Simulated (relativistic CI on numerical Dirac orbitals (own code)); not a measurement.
# Inner-shell lines of Pt⁵⁷⁺

Computed by Dirac-Coulomb-Breit CI, KLI orbitals optimised for each configuration, a model potential for QED, valence Slater integrals scaled by 0.85 (own radial code, finite nucleus).

CI space (outside the closed core 1s2 2p6 3s2 3p6): 2s2 3d3, 2s 3d3 4p. Levels of other configurations are missing.

The table holds the strongest lines. The upper levels have an inner-shell vacancy. Auger decay, open to those above the ionisation limit, is not computed, and radiative decays to configurations outside the model are missing too. Absolute energies can be off by a few tenths of a per cent, and at this charge the scaling can make term splittings too narrow, so close lines can change order. LS names give the leading component, which can be well under half, for lower levels too. Brackets number the levels in order of energy.

```csv
E (eV),Upper,Lower,A (s⁻¹),gA (s⁻¹)
14409.0,2s 3d3 4p 2H°_11/2 [31],2s2 3d3 2H_9/2 [4],1.56e+14,1.87e+15
14410.7,2s 3d3 4p 4G°_11/2 [56],2s2 3d3 4F_9/2 [9],1.46e+14,1.76e+15
14411.2,2s 3d3 4p 6G°_9/2 [54],2s2 3d3 4F_7/2 [8],1.26e+14,1.26e+15
14412.0,2s 3d3 4p 2I°_13/2 [62],2s2 3d3 2H_11/2 [11],1.55e+14,2.17e+15
14415.5,2s 3d3 4p 2G°_9/2 [72],2s2 3d3 2F_7/2 [14],1.30e+14,1.30e+15
14416.6,2s 3d3 4p 4G°_11/2 [128],2s2 3d3 2G_9/2 [17],1.56e+14,1.87e+15
14420.2,2s 3d3 4p 2F°_7/2 [141],2s2 3d3 2D_5/2 [19],1.56e+14,1.25e+15
14428.9,2s 3d3 4p 2G°_9/2 [79],2s2 3d3 2H_11/2 [11],1.39e+14,1.39e+15
14434.2,2s 3d3 4p 2F°_7/2 [134],2s2 3d3 2G_9/2 [17],1.58e+14,1.26e+15
14573.3,2s 3d3 4p 2G°_9/2 [103],2s2 3d3 2H_9/2 [4],1.39e+14,1.39e+15
14576.1,2s 3d3 4p 2H°_11/2 [162],2s2 3d3 2H_11/2 [11],1.31e+14,1.57e+15
14577.3,2s 3d3 4p 2G°_7/2 [107],2s2 3d3 2H_9/2 [4],1.93e+14,1.55e+15
14580.4,2s 3d3 4p 4F°_9/2 [212],2s2 3d3 2G_9/2 [17],1.37e+14,1.37e+15
14580.8,2s 3d3 4p 2F°_7/2 [213],2s2 3d3 2G_9/2 [17],1.77e+14,1.42e+15
14582.2,2s 3d3 4p 2H°_9/2 [114],2s2 3d3 2G_7/2 [5],1.49e+14,1.49e+15
14583.5,2s 3d3 4p 2H°_11/2 [116],2s2 3d3 2H_9/2 [4],1.29e+14,1.54e+15
14583.8,2s 3d3 4p 2F°_5/2 [207],2s2 3d3 2D_3/2 [16],2.22e+14,1.33e+15
14588.6,2s 3d3 4p 4G°_11/2 [169],2s2 3d3 4F_9/2 [9],1.40e+14,1.68e+15
14589.7,2s 3d3 4p 2I°_13/2 [185],2s2 3d3 2H_11/2 [11],1.61e+14,2.25e+15
14594.6,2s 3d3 4p 4G°_11/2 [214],2s2 3d3 2G_9/2 [17],1.59e+14,1.91e+15
```

Run time: the run behind this took 0.17 s on one thread (processor not recorded).
